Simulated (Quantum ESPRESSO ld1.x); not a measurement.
All-electron atom: the radium ion Ra+ in [Rn] 7s1 (the NIST ground configuration). Calculated with ld1.x of Quantum ESPRESSO 7.5: scalar-relativistic Kohn-Sham, exchange-only LDA, spin-unpolarised, spherical densities, point nucleus.

Normalised radial functions P(r) = r R(r), r in bohr:

| r | 5s | 7s | 6d |
|---|---|---|---|
| 0.001805 | 0.1810 | 0.0274 | 0.0000 |
| 0.002525 | 0.2155 | 0.0327 | 0.0001 |
| 0.003506 | 0.2464 | 0.0374 | 0.0001 |
| 0.004867 | 0.2666 | 0.0404 | 0.0003 |
| 0.006756 | 0.2635 | 0.0399 | 0.0007 |
| 0.009454 | 0.2182 | 0.0330 | 0.0017 |
| 0.01312 | 0.1151 | 0.0174 | 0.0038 |
| 0.01822 | -0.0515 | -0.0079 | 0.0085 |
| 0.02529 | -0.2520 | -0.0383 | 0.0178 |
| 0.03511 | -0.3965 | -0.0601 | 0.0345 |
| 0.04913 | -0.3391 | -0.0511 | 0.0610 |
| 0.0682 | 0.0043 | 0.0014 | 0.0900 |
| 0.09467 | 0.4563 | 0.0696 | 0.1017 |
| 0.1314 | 0.5271 | 0.0782 | 0.0638 |
| 0.1839 | -0.1125 | -0.0216 | -0.0377 |
| 0.2553 | -0.7931 | -0.1193 | -0.1345 |
| 0.3544 | -0.4360 | -0.0456 | -0.1129 |
| 0.492 | 0.7800 | 0.1385 | 0.0555 |
| 0.6884 | 1.4255 | 0.1359 | 0.2222 |
| 0.9557 | 0.9642 | -0.1184 | 0.1808 |
| 1.327 | 0.3165 | -0.2818 | -0.0758 |
| 1.842 | 0.0479 | -0.0876 | -0.3759 |
| 2.577 | 0.0026 | 0.3176 | -0.5474 |
| 3.577 | 0.0000 | 0.5533 | -0.5254 |
| 4.966 | 0.0000 | 0.4758 | -0.3698 |
| 6.894 | 0.0000 | 0.2329 | -0.1799 |
| 9.647 | 0.0000 | 0.0568 | -0.0510 |
| 13.39 | 0.0000 | 0.0062 | -0.0075 |
| 18.59 | 0.0000 | 0.0002 | -0.0005 |

5s: eigenvalue -246.61 eV, 4 radial nodes at r = 0.0166, 0.0680, 0.176, 0.402 bohr, <r> = 0.731 bohr, 90 % of the charge inside 1.03 bohr. 7s: eigenvalue -7.103 eV, 6 radial nodes at r = 0.0166, 0.0678, 0.174, 0.385, 0.835, 1.99 bohr, <r> = 4.35 bohr, 90 % of the charge inside 6.27 bohr. 6d (empty): eigenvalue -5.338 eV, 3 radial nodes at r = 0.165, 0.449, 1.22 bohr, <r> = 3.70 bohr, 90 % of the charge inside 5.71 bohr.

Timing: the calculation behind this took 0.74 s on one thread (processor not recorded).
